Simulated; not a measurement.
Reactions of `F[SiH]([SiH3])[SiH2]Cl`.

Calculated with an electronic-structure code (gas phase, PBE0-D4/def2-TZVP geometries, no zero-point term in ΔE). CCSD(T)/CBS adds triple-zeta CCSD(T) − MP2 to the extrapolated MP2 energy (def2 sets, frozen cores). This one scheme is used for every species. DFT in def2-TZVPP. For Br outer-core shells are correlated without core-valence functions, which leaves a few kJ/mol of doubt a bond. Scalar relativity is left out up to krypton. Each species was taken in one conformer, which may not be the lowest.

| reaction | PBE0-D4 (kcal/mol) | CCSD(T)/CBS(def2) (kcal/mol) |
| --- | --- | --- |
| `F[SiH]([SiH3])[SiH2]Cl` + `SS` → `SS[SiH2]Cl` + `F[SiH2][SiH3]` | -14.1 | -16.2 |
| `F[SiH]([SiH3])[SiH2]Cl` + `CC[SiH2]O` → `CC[SiH2]O[SiH3]` + `F[SiH2][SiH2]Cl` | -20.7 | -25.3 |
| `F[SiH]([SiH3])[SiH2]Cl` + H₂O → `O[SiH](F)[SiH3]` + `[SiH3]Cl` | -22.9 | -26.3 |
| `F[SiH]([SiH3])[SiH2]Cl` + `O=C[SiH2]Cl` → `O=C[SiH]([SiH3])Cl` + `F[SiH2][SiH2]Cl` | -0.9 | -1.0 |
| `F[SiH]([SiH3])[SiH2]Cl` + HCl → `F[SiH]([SiH3])Cl` + `[SiH3]Cl` | -23.5 | -26.0 |
| `F[SiH]([SiH3])[SiH2]Cl` + `C[B-]1(F)OC(C(F)(F)F)=CC(C(F)(F)F)=[O+]1` → `C[SiH2][SiH](F)[SiH3]` + `F[B-]1(Cl)OC(C(F)(F)F)=CC(C(F)(F)F)=[O+]1` | 4.1 | 5.3 |
| `F[SiH]([SiH3])[SiH2]Cl` → `F[SiH]([SiH3])Cl` + `[SiH2]` | 57.2 | 52.4 |
| `F[SiH]([SiH3])[SiH2]Cl` + CH₃SH → `CS[SiH](F)[SiH3]` + `[SiH3]Cl` | -16.0 | -17.8 |
| `F[SiH]([SiH3])[SiH2]Cl` + `C=C(N)Br` → `C=C(Br)N[SiH3]` + `F[SiH2][SiH2]Cl` | -8.1 | -12.1 |
| `F[SiH]([SiH3])[SiH2]Cl` → `F[SiH2][SiH2]Cl` + `[SiH2]` | 61.7 | 56.5 |

Largest T1 diagnostic: 0.015, for `F[B-]1(Cl)OC(C(F)(F)F)=CC(C(F)(F)F)=[O+]1`.

Wall-clock times of runs on species here (2 to 20 atoms): PBE0-D4/def2-TZVPP single point (22 runs), 0.2 to 8 s each on 2 to 11 threads, plus one NVIDIA H100 GPU for 4 of the runs; PBE0-D4/def2-TZVP vibrational analysis (13 runs), 0.8 s to 5 min each on 2 to 4 threads. They ran on various AMD EPYC, Arm Neoverse and Intel Xeon processors (where recorded). Some hosts and some GPUs were shared, so the times are rough. The program was a development build.
